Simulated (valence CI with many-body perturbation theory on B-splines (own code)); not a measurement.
Ac⁴⁸⁺: E2, M1 decay

Computed by configuration interaction combined with many-body perturbation theory (CI+MBPT): five valence electrons over a frozen Dirac-Fock core [Kr], radial functions for each j: 7 s, 7 p, 8 d, 6 f, 4 g, 1 h, with the one-electron correlation potential Σ1, the two-electron term Σ2, the three-electron term Σ3, Breit, model QED; selected CI, second order for the rest (own B-spline code, finite nucleus).

No measured spectrum was set against this ion. As an estimate, large intervals hold to a few tenths of a per cent, small ones and those within an open d or f shell to about a per cent. The list stops below the first excitations out of the core. Only levels of the ground parity were solved; by the run's estimate the other parity begins above the list, which can be wrong where configurations are misplaced.

Lines 1 to 50 of 120 in falling wavelength, among levels below 173.79 eV, chosen from the decays that carry over 1 % of a level's rate. Wavelengths and rates use the calculated energies. Electric multipoles are in the length gauge, E1 and E2 with the static RPA response of the core. S is in atomic units (e²a₀⁴ for E2 and M2, e²a₀⁶ for E3), for M1 in squared Bohr magnetons. Weak lines are less certain than strong ones. Lines between different terms over intervals too small for the method are left out, as are lines whose strength nearly cancels. The highest levels of a list are the least certain.

Levels are named by their leading jj configuration (3d3/2^4 stands for four electrons in 3d with j = 3/2), which in mixed levels can hold well under half, so a name can repeat and another be missing. Letters in brackets count levels of one name in rising energy.

```csv
λ vac (nm),Upper,Lower,Type,A (s⁻¹),S (a.u.)
1003,(4d3/2^3 4d5/2^2) J=11/2,(4d3/2^3 4d5/2^2) J=7/2 [a],E2,2.86e-07,3.11e-04
514.8,(4d3/2^3 4d5/2^2) J=9/2,(4d3/2^3 4d5/2^2) J=11/2,M1,5.36e+01,2.71e+00
340.2,(4d3/2^3 4d5/2^2) J=9/2,(4d3/2^3 4d5/2^2) J=7/2 [a],M1,2.16e+02,3.15e+00
267.6,(4d3/2^3 4d5/2^2) J=5/2 [b],(4d3/2^3 4d5/2^2) J=3/2 [a],M1,3.34e+02,1.42e+00
188.2,(4d3/2^3 4d5/2^2) J=1/2,(4d3/2^3 4d5/2^2) J=3/2 [a],M1,2.81e+03,1.39e+00
164.9,(4d3/2^3 4d5/2^2) J=7/2 [b],(4d3/2^3 4d5/2^2) J=7/2 [a],M1,3.97e+02,5.29e-01
112.4,(4d3/2^3 4d5/2^2) J=3/2 [b],(4d3/2^3 4d5/2^2) J=5/2 [b],M1,1.13e+03,2.37e-01
109.8,(4d3/2^3 4d5/2^2) J=5/2 [b],(4d3/2^3 4d5/2^2) J=5/2 [a],M1,4.68e+03,1.38e+00
84.19,(4d3/2^2 4d5/2^3) J=3/2 [c],(4d3/2^2 4d5/2^3) J=5/2 [c],M1,6.39e+03,5.66e-01
79.16,(4d3/2^3 4d5/2^2) J=3/2 [b],(4d3/2^3 4d5/2^2) J=3/2 [a],M1,3.37e+03,2.48e-01
56.59,(4d3/2^2 4d5/2^3) J=5/2 [d],(4d3/2^2 4d5/2^3) J=5/2 [b],M1,1.07e+04,4.32e-01
55.54,(4d3/2^3 4d5/2^2) J=3/2 [b],(4d3/2^3 4d5/2^2) J=5/2 [a],M1,2.51e+03,6.37e-02
46.29,(4d3/2^2 4d5/2^3) J=5/2 [d],(4d3/2^2 4d5/2^3) J=7/2 [a],M1,1.03e+04,2.27e-01
38.62,(4d3/2^2 4d5/2^3) J=1/2 [a],(4d3/2^3 4d5/2^2) J=3/2 [b],M1,1.06e+05,4.52e-01
37.39,(4d3/2^2 4d5/2^3) J=3/2 [a],(4d3/2^3 4d5/2^2) J=3/2 [b],M1,4.79e+04,3.71e-01
36.94,(4d3/2^2 4d5/2^3) J=5/2 [b],(4d3/2^3 4d5/2^2) J=3/2 [b],M1,5.64e+04,6.32e-01
34.44,(4d3/2 4d5/2^4) J=11/2,(4d3/2^2 4d5/2^3) J=9/2 [c],M1,1.92e+04,3.50e-01
32.30,(4d3/2^2 4d5/2^3) J=5/2 [c],(4d3/2^3 4d5/2^2) J=3/2 [b],M1,2.97e+05,2.22e+00
32.22,(4d3/2^2 4d5/2^3) J=3/2 [b],(4d3/2^3 4d5/2^2) J=3/2 [b],M1,6.12e+03,3.03e-02
31.67,(4d3/2^2 4d5/2^3) J=9/2 [a],(4d3/2^3 4d5/2^2) J=7/2 [b],M1,1.12e+05,1.31e+00
31.21,(4d3/2^2 4d5/2^3) J=7/2 [a],(4d3/2^3 4d5/2^2) J=5/2 [b],M1,2.03e+05,1.83e+00
31.17,(4d3/2^2 4d5/2^3) J=5/2 [a],(4d3/2^3 4d5/2^2) J=3/2 [a],M1,5.50e+04,3.70e-01
30.53,(4d3/2^2 4d5/2^3) J=5/2 [a],(4d3/2^3 4d5/2^2) J=7/2 [a],M1,1.45e+05,9.16e-01
30.52,(4d3/2 4d5/2^4) J=3/2 [a],(4d3/2^2 4d5/2^3) J=1/2 [b],M1,5.31e+04,2.24e-01
30.11,(4d3/2^2 4d5/2^3) J=1/2 [a],(4d3/2^3 4d5/2^2) J=1/2,M1,4.30e+05,8.71e-01
30.06,(4d3/2^3 4d5/2^2) J=5/2 [a],(4d3/2^4 4d5/2) J=5/2,M1,1.15e+06,6.93e+00
29.84,(4d3/2^2 4d5/2^3) J=7/2 [a],(4d3/2^3 4d5/2^2) J=9/2,M1,2.91e+05,2.29e+00
29.82,(4d3/2^2 4d5/2^3) J=1/2 [b],(4d3/2^3 4d5/2^2) J=3/2 [b],M1,3.65e+04,7.17e-02
29.35,(4d3/2^2 4d5/2^3) J=3/2 [a],(4d3/2^3 4d5/2^2) J=1/2,M1,1.09e+05,4.11e-01
29.32,(4d3/2^2 4d5/2^3) J=11/2,(4d3/2^3 4d5/2^2) J=9/2,M1,1.26e+05,1.41e+00
29.14,(4d3/2^2 4d5/2^3) J=5/2 [b],(4d3/2^3 4d5/2^2) J=7/2 [b],M1,1.27e+05,7.01e-01
29.12,(4d3/2 4d5/2^4) J=7/2 [a],(4d3/2^2 4d5/2^3) J=5/2 [c],M1,2.12e+05,1.55e+00
28.83,(4d3/2 4d5/2^4) J=5/2 [a],(4d3/2^2 4d5/2^3) J=3/2 [a],M1,2.51e+05,1.34e+00
28.82,(4d3/2^2 4d5/2^3) J=9/2 [a],(4d3/2^3 4d5/2^2) J=9/2,M1,1.11e+04,9.84e-02
28.69,(4d3/2 4d5/2^4) J=9/2,(4d3/2^2 4d5/2^3) J=7/2 [c],M1,1.67e+05,1.46e+00
28.29,(4d3/2 4d5/2^4) J=3/2 [a],(4d3/2^2 4d5/2^3) J=5/2 [c],M1,2.36e+05,7.91e-01
28.06,(4d3/2^2 4d5/2^3) J=3/2 [a],(4d3/2^3 4d5/2^2) J=5/2 [b],M1,3.73e+05,1.22e+00
28.00,(4d3/2 4d5/2^4) J=7/2 [a],(4d3/2^2 4d5/2^3) J=9/2 [b],M1,1.92e+05,1.25e+00
27.80,(4d3/2^2 4d5/2^3) J=5/2 [b],(4d3/2^3 4d5/2^2) J=5/2 [b],M1,4.34e+05,2.07e+00
27.74,(4d3/2^2 4d5/2^3) J=11/2,(4d3/2^3 4d5/2^2) J=11/2,M1,7.45e+05,7.07e+00
27.44,(4d3/2^2 4d5/2^3) J=7/2 [a],(4d3/2^3 4d5/2^2) J=7/2 [a],M1,4.68e+05,2.87e+00
27.33,(4d3/2 4d5/2^4) J=5/2 [b],(4d3/2^2 4d5/2^3) J=7/2 [c],M1,1.19e+05,5.39e-01
27.29,(4d3/2^2 4d5/2^3) J=9/2 [a],(4d3/2^3 4d5/2^2) J=11/2,M1,2.90e+05,2.18e+00
27.19,(4d3/2 4d5/2^4) J=11/2,(4d3/2^2 4d5/2^3) J=9/2 [b],M1,1.70e+05,1.52e+00
27.16,(4d3/2^2 4d5/2^3) J=9/2 [b],(4d3/2^3 4d5/2^2) J=7/2 [b],M1,1.29e+05,9.56e-01
26.70,(4d3/2^2 4d5/2^3) J=5/2 [a],(4d3/2^3 4d5/2^2) J=5/2 [a],M1,2.06e+06,8.70e+00
26.58,(4d3/2^2 4d5/2^3) J=7/2 [b],(4d3/2^3 4d5/2^2) J=7/2 [b],M1,1.48e+05,8.22e-01
26.57,(4d3/2^2 4d5/2^3) J=9/2 [a],(4d3/2^3 4d5/2^2) J=7/2 [a],M1,4.55e+05,3.17e+00
26.34,(4d3/2^3 4d5/2^2) J=7/2 [a],(4d3/2^4 4d5/2) J=5/2,M1,5.31e+05,2.88e+00
26.18,(4d3/2^2 4d5/2^3) J=5/2 [c],(4d3/2^3 4d5/2^2) J=7/2 [b],M1,4.46e+05,1.78e+00
```

The run behind this took 3.9 min of wall time on one thread of Intel Xeon Platinum 8488C (Sapphire Rapids). The host was shared with other jobs, which can slow a run.
